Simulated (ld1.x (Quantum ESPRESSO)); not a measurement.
## Fe: RRKJ pseudisation with PBEsol, fully relativistic reference atom.

```
Element                 : iron (Fe)
Generator               : ld1.x (Quantum ESPRESSO) 7.5
Type                    : norm-conserving RRKJ (Kleinman–Bylander form)
Functional              : PBEsol
Relativity              : fully relativistic
Frozen core             : [Ar]
Valence charge          : 8
Reference configuration : 3d6 4s2 4p0
Partial waves           : 4s (bound): rc 1.85 bohr; 4p (bound, empty): rc 3.25 bohr; 3d (bound): rc 0.80 bohr
Local potential         : all-electron potential smoothed inside 2.60 bohr (lloc = -1)
Core correction         : Bessel-smoothed model core inside 0.45 bohr
rho0                    : 0.01
```

Open shells are filled in proportion to 2j + 1 (rel_dist='average').

**Question.** Does this generation succeed?

**Answer.** No. ld1.x (Quantum ESPRESSO) 7.5 stopped with "compute_chi: n is too large": the Bessel-function wave could not be built (negative determinant in compute_phi), and the routine for χ then failed on it.

Timing: the calculation behind this lasted 0.11 s of wall time on one thread (processor not recorded).
